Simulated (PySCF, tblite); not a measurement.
Isomers of C6H7F2 (doublet state), one GFN2-xTB conformer each. Single-point energies are computed at B3LYP/pcH-1 (PySCF, gas phase, no added dispersion term), electronic only. GFN2-xTB treats the open shell by occupation alone, and not every SCF solution was tested for stability.

Question: Rank them by B3LYP/pcH-1 energy, lowest first (kJ/mol).
A. `[CH2:1][C@@H:2]([CH:3]=[C:4]=[CH2:5])[CH:6]([F:7])[F:8]` (doublet state) with H–C1–C2–C3 -77° and 92°, C1–C2–C3–C4 -108°, C1–C2–C6–F7 66°
B. `[CH2:1]=[C:2]=[CH:3][C@H:4]([CH3:5])[C:6]([F:7])[F:8]` (doublet state) with C2–C3–C4–C5 -136°, C3–C4–C6–F7 -72°
C. `[CH2:1]=[CH:2][C@@H:3]1[CH:4][C@@H:5]1[CH:6]([F:7])[F:8]` (doublet state) with C1–C2–C3–C4 -160°, C4–C5–C6–F7 -149°
D. `[F:1][CH:2]([F:3])[C:4]12[CH2:5][C:6]([CH2:7]1)[CH2:8]2` (doublet state) with F1–C2–C4–C5 -179°
E. `[CH2:1]=[C:2]=[CH:3][C:4]([CH3:5])[CH:6]([F:7])[F:8]` (doublet state) with C2–C3–C4–C5 179°, C3–C4–C6–F7 -122°
F. `[CH2:1]=[C:2]=[C:3][C@@H:4]([CH3:5])[CH:6]([F:7])[F:8]` (doublet state) with C3–C4–C6–F7 61°
G. `[H]/[C:1]=[C:2]1/[CH2:3][CH2:4][C@@:5]1([F:6])[CH2:7][F:8]` (doublet state) with C4–C5–C7–F8 47°

Answer: E (0.0), F (18.0), B (67.8), A (80.4), C (104.2), G (125.0), D (174.4).

As drawn, the highest has a four-membered ring and a quaternary carbon, which the lowest lacks. Neighbours under 21 kJ/mol apart (C=C=C[C](C)C(F)F and C=C=[C][C@@H](C)C(F)F; C=C=C[C@H](C)[C](F)F and [CH2][C@@H](C=C=C)C(F)F; C=C[C@@H]1[CH][C@@H]1C(F)F and [H]/[C]=C1/CC[C@@]1(F)CF) can change places with a better method, another conformer or zero-point energy. GFN2-xTB itself gives, in the same order: 0.0, 16.5, 71.2, 107.9, 92.0, 55.2, 90.3. Both levels put the same isomer lowest; measured from each level's own lowest isomer, the values differ by up to 84.1 kJ/mol (FC(F)C12C[C](C1)C2: 90.3 against 174.4).

Q: What happens when harmonic zero-point energies from GFN2-xTB frequencies are added?

A: 
```tsv
SMILES	ZPE (kJ/mol)	electronic (kJ/mol)	with ZPE (kJ/mol)
C=C=C[C](C)C(F)F	284.6	0.0	0.0
C=C=[C][C@@H](C)C(F)F	285.1	18.0	18.5
C=C=C[C@H](C)[C](F)F	287.4	67.8	70.6
[CH2][C@@H](C=C=C)C(F)F	281.4	80.4	77.3
C=C[C@@H]1[CH][C@@H]1C(F)F	288.6	104.2	108.3
[H]/[C]=C1/CC[C@@]1(F)CF	291.6	125.0	132.0
FC(F)C12C[C](C1)C2	300.6	174.4	190.4
```

The zero-point energies span 19.2 kJ/mol. The order is unchanged.

Wall-clock times with 15 atoms in the input: PySCF (7 runs), 56 s to 2.3 min each. They ran on one thread of various Arm Neoverse and Intel Xeon processors. The times give a sense of scale. The hosts were shared, so the times are rough.
